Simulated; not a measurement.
Program: an electronic-structure code.

input.yaml

```yaml
crystal:
  periodic: [false, false, false]
  atoms:
    - { symbol: Hf, position_ang: [0.0, 0.0, 0.0] }
    - { symbol: Cl, position_ang: [0.0, 0.0, 2.77] }
    - { symbol: Cl, position_ang: [2.3764, 0.0, -0.8392] }
    - { symbol: Cl, position_ang: [-1.1869, 2.0563, -0.8392] }
    - { symbol: Cl, position_ang: [-1.1869, -2.0563, -0.8392] }
    - { symbol: Cl, position_ang: [0.0, 0.0, 5.11] }
magnetization:
  spin_polarized: true
  initial_magnetization: 1
basis:
  gaussian: { orbitals: def2-SVP }
hamiltonian:
  xc: pbe
neb:
  order_check: false
  images: 5
  f_tol: 0.05
  max_iterations: 8
  final_atoms:
    - { symbol: Hf, position: [0.0, 0.0, 0.0] }
    - { symbol: Cl, position: [0.0, 0.0, 2.77] }
    - { symbol: Cl, position: [2.3764, 0.0, -0.8392] }
    - { symbol: Cl, position: [-1.1869, 2.0563, -0.8392] }
    - { symbol: Cl, position: [-1.1869, -2.0563, -0.8392] }
    - { symbol: Cl, position: [0.0, 0.0, 5.11] }
  initial_path: idpp
```

Run as:

```bash
$ dft run input.yaml --threads 4 --pin off --max-ram 5120MiB --backend cpu --events-out ev --progress --plain --runs-dir out
```

Q: What does the program answer?

A: The input was rejected before any iteration.

```
Error: 6 input errors — fix all and re-run
  1. invalid value for `neb.final_atoms`: atom 0 takes position alone, and under basis.gaussian position_ang alone
  2. invalid value for `neb.final_atoms`: atom 1 takes position alone, and under basis.gaussian position_ang alone
  3. invalid value for `neb.final_atoms`: atom 2 takes position alone, and under basis.gaussian position_ang alone
  4. invalid value for `neb.final_atoms`: atom 3 takes position alone, and under basis.gaussian position_ang alone
  5. invalid value for `neb.final_atoms`: atom 4 takes position alone, and under basis.gaussian position_ang alone
  6. invalid value for `neb.final_atoms`: atom 5 takes position alone, and under basis.gaussian position_ang alone
```

Cost: the PBE/def2-SVP path search behind this (6 atoms in its input) lasted 0.03 s of wall time on 4 threads of Arm Neoverse V1. The host was shared, and the program was a development build.
